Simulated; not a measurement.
**Isomers**

Structures of CH3BF2, closed shell, relaxed at PBE0-D4/def2-TZVP (vibrations not checked; lower isomers may exist, and structures with a doubtful reference or unclear bonds are left out). Program: an electronic-structure code. Basis: def2-TZVPP. Cores are frozen in the correlated methods. B3LYP uses VWN-RPA correlation.

(1) Rank them by CCSD(T) energy, lowest first, and give each one's height above the lowest. Links in brackets join atoms within 1.22 times the sum of their covalent radii (1.1 for two metals). (An estimate is asked for; the value comes from the calculation.)
A.
CH₃BF₂ ([CH3][B]([F])[F])
```
7
angstrom
B 0.0498 -0.8267 0.3039
C -0.0480 0.6311 -0.2274
F 0.5477 -1.1080 1.4969
F -0.3345 -1.8656 -0.4194
H -0.8599 0.7524 -0.9454
H -0.1579 1.3556 0.5803
H 0.8825 0.8763 -0.7525
```
B.
a complex of CH₂BF ([BH][CH][F]) + HF
```
7
angstrom
B 0.1094 1.2570 0.6668
C 0.0743 -0.0158 0.1011
F 0.4964 -1.1620 0.7054
F 0.0043 -3.0308 -1.1646
H 0.2441 -2.5504 -0.4077
H 0.1015 2.3605 1.0632
H -0.3088 -0.1847 -0.9028
```
C.
CH₃BF₂ ([F][BH][CH2][F])
```
7
angstrom
F -1.1508 0.9641 -1.3941
B 0.0175 0.6750 -0.8456
C 0.1307 -0.6823 -0.0713
F 1.3895 -0.8919 0.4647
H 0.9141 1.4574 -0.9696
H -0.6062 -0.7193 0.7432
H -0.1093 -1.5226 -0.7377
```
D.
CH₃BF₂ ([BH2][CH]([F])[F])
```
7
angstrom
B -0.4983 0.7953 -0.0850
C 0.3394 -0.5324 0.0543
F 0.6240 -0.8780 1.3431
F -0.2409 -1.6196 -0.5311
H -1.1741 0.9510 -1.0532
H -0.3584 1.6535 0.7289
H 1.3083 -0.3698 -0.4570
```

(2) Do PBE-D4, r2SCAN-D4, PBE0-D4, B3LYP-D4, wB97M-V, HF, MP2 give the same order? (A judgement: the text doesn't fix the answer.)

No T1 diagnostic of these runs exceeds 0.013.

For scale, one of the runs: CCSD(T)/def2-TZVPP, 166 basis functions, launched by `dft run in.yaml --threads 2 --pin off --events-out ev --progress --plain --max-ram 4352MiB`. Hardware: 2 CPU threads of an Arm Neoverse V1, shared host. Wall time 52 s; peak host memory 1.5 GiB.

## Answers

(1) By the calculation: A (0.00 kcal/mol), C (65.23 kcal/mol), D (116.74 kcal/mol), B (151.06 kcal/mol). Heights count from the lowest.

(2) Computed: All do.
